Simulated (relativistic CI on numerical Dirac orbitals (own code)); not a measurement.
**Hyperfine structure of Ac⁸³⁺, mass number 227**

Calculated at this level of theory: Dirac-Coulomb-Breit CI, separate exchange-only KLI orbitals for each configuration, a model potential for QED, unscaled Slater integrals (own radial code, finite nucleus).

CI space (outside the closed core 1s2): 2s²2p², 2s2p³, 2p⁴, 2s²2p3s, 2p³3s, 2s²2p3p, 2p³3p, 2s²2p3d, 2p³3d, 2s2p²3s, 2s2p²3p, 2s2p²3d, 2s²2p4s, 2s²2p4p, 2s²2p4d, 2s²2p4f. Levels of other configurations are missing.

Nuclear spin I = 3/2, μ = 1.1 μN, Q = 1.74 b (tables of Stone and Pyykkö). The electronic factors are computed for point nuclear moments, without core polarisation or the Bohr-Weisskopf and QED corrections.

| Level | E (eV) | A (GHz) | B (GHz) |
| --- | --- | --- | --- |
| 2s²2p² ³P1 | 3391.38 | -2287 | 2790 |
| 2s²2p² ¹D2 | 3408.67 | 4591 | 5390 |
| 2s²2p² ³P2 | 6843.90 | 1161 | 172 |
| 2s2p³ ⁵S°2 | 7167.82 | 8256 | 506 |
| 2s2p³ ³D°3 | 7214.73 | 10690 | -12.3 |
| 2s2p³ ³S°1 | 7335.57 | -12340 | -1130 |
| 2s2p³ ¹D°2 | 7341.60 | -1187 | -330 |
| 2s2p³ ³P°1 | 7347.99 | 28930 | 708 |

Levels with J = 0, under 50 % of one LS term, or S terms without an open s electron are left out. Small factors come from cancelling terms and can be off by tens of per cent or more.

At this charge energies of transitions that change n are usually good to better than 1 %, and those within a shell (Δn = 0) to a few per cent.

Question: Give the hyperfine levels of 2s²2p² ³P1 relative to its centre of gravity.

Answer: With K = F(F + 1) − I(I + 1) − J(J + 1), E = AK/2 + B[¾K(K + 1) − I(I + 1)J(J + 1)]/[2I(2I − 1)J(2J − 1)]: F = 1/2: 9200, F = 3/2: -499.9, F = 5/2: -2733 GHz.

LS names give the leading component of a level, which can be under half, so a name can repeat, a term be missing and a line seem to break the LS rules.

The calculation behind this took 0.63 s (wall time) on one thread (processor not recorded).
